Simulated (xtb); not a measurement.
Relaxation of [GeH5O4]+ (intended: SMILES [OH][Ge]([OH])([OH])[OH2+]; torsions set: O1-Ge2-O5-H9 = 90 deg, O5-Ge2-O3-H7 = 180 deg). Method: GFN2-xTB (xtb 6.7.1).

```bash
xtb start.xyz --gfn 2 --chrg 1 --uhf 0 --ohess vtight --cycles 600 --iterations 500
```

```xyz
10

O      0.747915     1.281193     0.945652
Ge     0.071829     0.391976    -0.291027
O      1.068942    -0.407121    -1.364967
O     -1.466873     0.820927    -0.780643
O     -0.438638    -1.336246     0.840703
H      1.691008     1.242758     1.134540
H      1.519538     0.057842    -2.075224
H     -1.895221     1.601572    -0.415443
H     -1.286380    -1.455951     1.291300
H     -0.012064    -2.197099     0.714645
```

Output:

```
   -------------------------------------------------
          |                Calculation Setup                |
           -------------------------------------------------

          program call               : xtb start.xyz --gfn 2 --chrg 1 --uhf 0 --ohess vtight --cycles 600 --iterations 500
          coordinate file            : start.xyz


           -------------------------------------------------
          |                 G F N 2 - x T B                 |
           -------------------------------------------------

        Reference                      10.1021/acs.jctc.8b01176
      * Hamiltonian:
        H0-scaling (s, p, d)           1.850000    2.230000    2.230000
        zeta-weighting                 0.500000
      * Dispersion:
        s8                             2.700000
        a1                             0.520000
        a2                             5.000000
        s9                             5.000000
      * Repulsion:
        kExp                           1.500000    1.000000
        rExp                           1.000000
      * Coulomb:
        alpha                          2.000000
        third order                    shell-resolved
        anisotropic                    true
        a3                             3.000000
        a5                             4.000000
        cn-shift                       1.200000
        cn-exp                         4.000000
        max-rad                        5.000000


          ...................................................
          :                      SETUP                      :
          :.................................................:
          :  # basis functions                  31          :
          :  # atomic orbitals                  30          :
          :  # shells                           16          :
          :  # electrons                        32          :
          :  max. iterations                   500          :
          :  Hamiltonian                  GFN2-xTB          :
          :  restarted?                      false          :
          :  GBSA solvation                  false          :
          :  PC potential                    false          :
          :  electronic temp.          300.0000000     K    :
          :  accuracy                    1.0000000          :
          :  -> integral cutoff          0.2500000E+02      :
          :  -> integral neglect         0.1000000E-07      :
          :  -> SCF convergence          0.1000000E-05 Eh   :
          :  -> wf. convergence          0.1000000E-03 e    :
          :  Broyden damping             0.4000000          :
          :  net charge                          1          :
          :  unpaired electrons                  0          :
          ...................................................

 iter      E             dE          RMSdq      gap      omega  full diag
   1    -18.7156031 -0.187156E+02  0.910E+00    5.49       0.0  T
   2    -18.6873638  0.282392E-01  0.921E+00   11.33       1.0  T
   3    -20.4510984 -0.176373E+01  0.423E+00    7.16       1.0  T
   4    -20.4823745 -0.312761E-01  0.274E+00    6.75       1.0  T
   5    -20.4819591  0.415431E-03  0.422E-01    6.84       1.0  T
   6    -20.4837010 -0.174187E-02  0.150E-01    6.78       1.0  T
   7    -20.4836937  0.730035E-05  0.516E-02    6.79       1.0  T
   8    -20.4837008 -0.714907E-05  0.139E-02    6.79       2.3  T
   9    -20.4837033 -0.252134E-05  0.310E-03    6.79      10.2  T
  10    -20.4837034 -0.137674E-07  0.152E-03    6.79      20.8  T
  11    -20.4837034 -0.205619E-07  0.162E-04    6.79     194.9  T
  12    -20.4837034 -0.228557E-09  0.694E-05    6.79     455.5  T

   *** convergence criteria satisfied after 12 iterations ***

         #    Occupation            Energy/Eh            Energy/eV
      -------------------------------------------------------------
         1        2.0000           -0.9350392             -25.4437
       ...           ...                  ...                  ...
        10        2.0000           -0.7326678             -19.9369
        11        2.0000           -0.7098659             -19.3164
        12        2.0000           -0.7009289             -19.0732
        13        2.0000           -0.6910451             -18.8043
        14        2.0000           -0.6818683             -18.5546
        15        2.0000           -0.6746776             -18.3589
        16        2.0000           -0.6676502             -18.1677 (HOMO)
        17                         -0.4182082             -11.3800 (LUMO)
        18                         -0.3228191              -8.7844
        19                         -0.1627208              -4.4279
        20                         -0.1446460              -3.9360
        21                         -0.1286996              -3.5021
       ...                                ...                  ...
[...]
     7   1 H    0.845 --     3 O    0.814
     8   1 H    0.846 --     4 O    0.815
     9   1 H    0.854 --     5 O    0.837
    10   1 H    0.855 --     5 O    0.837
 ---------------------------------------------------------------------------

Topologies differ in total number of bonds
Writing topology from bond orders to xtbtopo.mol

molecular dipole:
                 x           y           z       tot (Debye)
 q only:       -0.304      -0.507       0.276
   full:       -0.400      -0.589       0.324       1.987
molecular quadrupole (traceless):
                xx          xy          yy          xz          yz          zz
 q only:       -2.220       2.313       1.827      -1.377      -1.668       0.393
  q+dip:       -2.923       3.122       2.625      -1.829      -2.360       0.298
   full:       -3.390       3.540       3.190      -2.044      -2.796       0.200

           -------------------------------------------------
          |                Geometry Summary                 |
           -------------------------------------------------

      molecular mass/u    :      141.6648736
   center of mass at/Å    :        0.1167096       0.2989961      -0.1627709
Molecule has no symmetry elements
It seems to be the C1 point group
  moments of inertia/u·Å² :        0.1479984E+03   0.1574396E+03   0.1597032E+03
rotational constants/cm⁻¹ :        0.1139042E+00   0.1070736E+00   0.1055560E+00

 * 8 selected distances

     #   Z          #   Z                                           value/Å
     1   8 O        2  32 Ge                                      1.6674400
     2  32 Ge       3   8 O                                       1.6656286
     2  32 Ge       4   8 O                                       1.6703624 (max)
     1   8 O        6   1 H                                       0.9624127
     3   8 O        7   1 H                                       0.9620573
     4   8 O        8   1 H                                       0.9619510 (min)
     5   8 O        9   1 H                                       0.9678098
     5   8 O       10   1 H                                       0.9675680

 * 2 distinct bonds (by element types)

   Z      Z             #   av. dist./Å        max./Å        min./Å
   1 H    8 O           5     0.9643598     0.9678098     0.9619510
   8 O   32 Ge          3     1.6678104     1.6703624     1.6656286

           -------------------------------------------------
          |               Frequency Printout                |
           -------------------------------------------------
 projected vibrational frequencies (cm⁻¹)
eigval :       -0.00    -0.00    -0.00    -0.00     0.00     0.00
eigval :       49.69   139.28   155.93   200.83   205.11   206.63
eigval :      224.14   245.77   334.81   371.59   386.84   473.21
eigval :      619.49   700.88   706.66   772.87   806.63   812.91
eigval :     1392.11  3464.23  3478.69  3517.18  3521.19  3535.31
 reduced masses (amu)
   1: 17.24   2: 16.75   3: 40.26   4: 35.54   5: 41.04   6: 26.81   7:  3.42   8: 13.59
   9: 13.67  10: 22.54  11: 23.02  12: 34.49  13: 15.11  14: 11.71  15:  2.34  16:  2.58
  17:  4.48  18:  3.65  19: 16.00  20: 28.13  21: 27.94  22:  2.39  23:  5.58  24:  5.10
  25:  2.27  26:  2.16  27:  1.53  28:  1.89  29:  1.89  30:  1.89
 IR intensities (km·mol⁻¹)
   1:  7.40   2:  1.76   3:  6.72   4:  5.80   5:  3.05   6:  3.22   7: 13.49   8: 27.89
   9:  3.40  10:  2.19  11: 32.71  12: 69.05  13: 92.79  14:166.04  15: 12.98  16:129.86
  17:523.41  18: 88.68  19: 14.68  20:195.38  21:178.66  22:  3.41  23:266.34  24:281.30
  25:133.64  26:153.50  27:104.87  28:242.55  29:236.70  30: 32.89
 Raman intensities (Ä⁴*amu⁻¹)
   1:  0.00   2:  0.00   3:  0.00   4:  0.00   5:  0.00   6:  0.00   7:  0.00   8:  0.00
   9:  0.00  10:  0.00  11:  0.00  12:  0.00  13:  0.00  14:  0.00  15:  0.00  16:  0.00
  17:  0.00  18:  0.00  19:  0.00  20:  0.00  21:  0.00  22:  0.00  23:  0.00  24:  0.00
  25:  0.00  26:  0.00  27:  0.00  28:  0.00  29:  0.00  30:  0.00
 output can be read by thermo (or use thermo option).
 writing <g98.out> molden fake output.
 recommended (thermochemical) frequency scaling factor: 1.0
           -------------------------------------------------
          |             Thermodynamic Functions             |
           -------------------------------------------------

c1  symmetry found (for desy threshold:  0.10E+00) used in thermo

          ...................................................
          :                      SETUP                      :
          :.................................................:
          :  # frequencies                          24      :
          :  # imaginary freq.                       0      :
          :  linear?                             false      :
          :  only rotor calc.                    false      :
          :  symmetry                               c1      :
          :  rotational number                       1      :
          :  scaling factor                  1.0000000      :
          :  rotor cutoff                   50.0000000 cm⁻¹ :
          :  imag. cutoff                  -20.0000000 cm⁻¹ :
          :.................................................:

    mode    ω/cm⁻¹     T·S(HO)/kcal·mol⁻¹    T·S(FR)/kcal·mol⁻¹   T·S(vib)
   ------------------------------------------------------------------------
       1     49.69    -1.43996 ( 49.38%)    -1.05774 ( 50.62%)    -1.24648
       2    139.28    -0.83891 ( 98.37%)    -0.75282 (  1.63%)    -0.83750
       3    155.93    -0.77478 ( 98.95%)    -0.71941 (  1.05%)    -0.77420
       4    200.83    -0.63370 ( 99.62%)    -0.64448 (  0.38%)    -0.63374
       5    205.11    -0.62218 ( 99.65%)    -0.63825 (  0.35%)    -0.62223
       6    206.63    -0.61813 ( 99.66%)    -0.63605 (  0.34%)    -0.61819
       7    224.14    -0.57407 ( 99.75%)    -0.61198 (  0.25%)    -0.57416
       8    245.77    -0.52496 ( 99.83%)    -0.58469 (  0.17%)    -0.52506
   ------------------------------------------------------------------------

   temp. (K)  partition function   enthalpy   heat capacity  entropy
                                   cal/mol     cal/K/mol   cal/K/mol   J/K/mol
 298.15  VIB   381.                 4211.077     24.983     25.280
         ROT  0.147E+06              888.752      2.981     26.631
         INT  0.561E+08             5099.830     27.964     51.911
         TR   0.163E+28             1481.254      4.968     40.738
         TOT                        6581.0836    32.9317    92.6485   387.6414

       T/K    H(0)-H(T)+PV         H(T)/Eh          T*S/Eh         G(T)/Eh
   ------------------------------------------------------------------------
    298.15    0.104876E-01    0.704535E-01    0.440203E-01    0.264332E-01
   ------------------------------------------------------------------------

         :::::::::::::::::::::::::::::::::::::::::::::::::::::
         ::                  THERMODYNAMIC                  ::
         :::::::::::::::::::::::::::::::::::::::::::::::::::::
         :: total free energy         -20.355469650428 Eh   ::
         ::.................................................::
         :: total energy              -20.381902816112 Eh   ::
         :: zero point energy           0.059965847551 Eh   ::
         :: G(RRHO) w/o ZPVE           -0.033532681867 Eh   ::
         :: G(RRHO) contrib.            0.026433165684 Eh   ::
         :::::::::::::::::::::::::::::::::::::::::::::::::::::

optimized geometry written to: xtbopt.xyz


           -------------------------------------------------
          | TOTAL ENERGY              -20.381902816112 Eh   |
          | TOTAL ENTHALPY            -20.311449344319 Eh   |
          | TOTAL FREE ENERGY         -20.355469650428 Eh   |
          | GRADIENT NORM               0.000065515522 Eh/α |
          | HOMO-LUMO GAP               7.047977570854 eV   |
           -------------------------------------------------
```

Outcome: the intended bonds are there; minimum. Bonds are judged by distance (1.2 times the sum of covalent radii, 1.32 for bridging hydrogen, 1.5 where pieces are held stiffly; atoms across a flat four-ring of two O, N, S or halogen bridges, and doubly bridged s-block atoms, are not joined).
